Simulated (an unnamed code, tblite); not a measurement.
Cost and result up the ladder for Mn(S2CMe)3 (C6H9MnS6) (22 atoms). The state is a quintet with charge 0. Geometry: PBE-D4/def2-SVP.

```xyz
22

Mn   -0.091   -0.019    0.033
S    -1.057    2.368   -0.333
C    -0.896    1.875   -1.942
C    -1.215    2.808   -3.078
S    -0.306    0.304   -2.310
H    -1.546    2.254   -3.978
H    -1.986    3.544   -2.777
H    -0.298    3.373   -3.351
S    -0.331   -0.233    2.400
C    -1.816   -0.969    1.998
C    -2.757   -1.453    3.056
S    -2.201   -1.096    0.341
H    -3.311   -2.349    2.711
H    -2.218   -1.676    3.997
H    -3.507   -0.660    3.270
S     2.174    0.692    0.110
C     2.603   -0.966   -0.040
C     4.059   -1.339   -0.006
S     1.401   -2.146   -0.176
H     4.233   -2.290   -0.543
H     4.693   -0.537   -0.432
H     4.372   -1.485    1.051
```

The unnamed code on 8 threads of Arm Neoverse V2 on a shared host. Times are rough, summed over both states, and most runs start from the orbitals of an earlier one. No level here is sound enough to serve as a yardstick. The other state is a triplet at its own geometry.

The xTB rows come from tblite. LC-ωPBE has ω = 0.4 bohr⁻¹.

Run but left out: HF/STO-3G (triplet: ⟨S²⟩ 2.76, where a pure state has 2.00); HF/def2-SVP, MP2/def2-SVP (quintet: ⟨S²⟩ 6.55, where a pure state has 6.00).

xTB has no spin-polarisation term.

```tsv
level	functions	wall time
GFN2-xTB	96	-
GFN1-xTB	105	-
PBE-D4/def2-TZVP (with forces)	507	60 s
LC-ωPBE/def2-TZVP	507	2.1 min
r2SCAN-D4/def2-TZVP	507	2.3 min
PBE0-D4/def2-TZVP (with forces)	507	6 min
```

(1) Estimate what each level gives for the triplet − quintet (eV).

## Answers

(1) 
| level | triplet − quintet (eV) | remarks |
| --- | --- | --- |
| GFN2-xTB | -1.20 | – |
| GFN1-xTB | -1.69 | – |
| PBE-D4/def2-TZVP (with forces) | -0.31 | – |
| LC-ωPBE/def2-TZVP | 0.28 | spin-contaminated (⟨S²⟩ 6.14) (quintet) |
| r2SCAN-D4/def2-TZVP | 0.19 | spin-contaminated (⟨S²⟩ 2.12) (triplet), spin-contaminated (⟨S²⟩ 6.13) (quintet) |
| PBE0-D4/def2-TZVP (with forces) | 0.49 | spin-contaminated (⟨S²⟩ 6.18) (quintet) |
